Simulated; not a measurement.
Input (wB97X-V/def2-TZVPD):

Input:
```yaml
crystal:
  periodic: [false, false, false]
  atoms:
    - {symbol: W, position_ang: [0.01718860, 0.00631771, 0.00349031]}
    - {symbol: H, position_ang: [0.70825666, 1.29363694, -0.90529269]}
    - {symbol: H, position_ang: [-1.28020020, 0.72087477, 0.82458585]}
    - {symbol: H, position_ang: [0.99179209, -0.66878051, 1.25050388]}
    - {symbol: H, position_ang: [-1.53056825, -0.56256353, -0.31079656]}
    - {symbol: H, position_ang: [-0.16123676, -1.25067791, -1.11728344]}
basis:
  gaussian:
    orbitals: def2-TZVPD
hamiltonian:
  xc: {name: wB97X-V}
total_charge: -1
magnetization: {spin_polarized: true, initial_magnetization: 2}
```

End of the output:

```
integrals: 0.04 GiB planned
641 factors; their error is unknown
integrals: 0.07 GiB planned
260 factors; integrals over basis functions are off by at most 9.1e-6 eV
mean field: 0.47 GiB planned
mean field evaluation 1: about -1901.4897 eV, gradient 1.8e1 eV
mean field evaluation 2: about -1900.8867 eV, gradient 2.3e1 eV
mean field evaluation 4: about -1903.2856 eV, gradient 4.0e-1 eV
mean field evaluation 8: about -1903.2983 eV, gradient 1.2e-1 eV
mean field evaluation 16: about -1903.2987 eV, gradient 1.8e-4 eV
mean field evaluation 32: about -1903.4667 eV, gradient 6.8e-2 eV
mean field evaluation 64: about -1903.3292 eV, gradient 2.5e0 eV
mean field -1903.46666258 eV, -69.9511096337 hartree, gradient 7.2e-6 eV, S^2 2.010785; 5 other end points of the search recorded, 0 dependent functions left out
reference -1903.46666410 eV, -69.9511096896 hartree; 11, 9 occupied and 77, 79 virtual orbitals, 641 factors
Total energy: -1903.46666410 eV, -69.9511096896 hartree
```

This state (charge -1, triplet) is run at the relaxed geometry of the species with charge 0 and multiplicity 2.
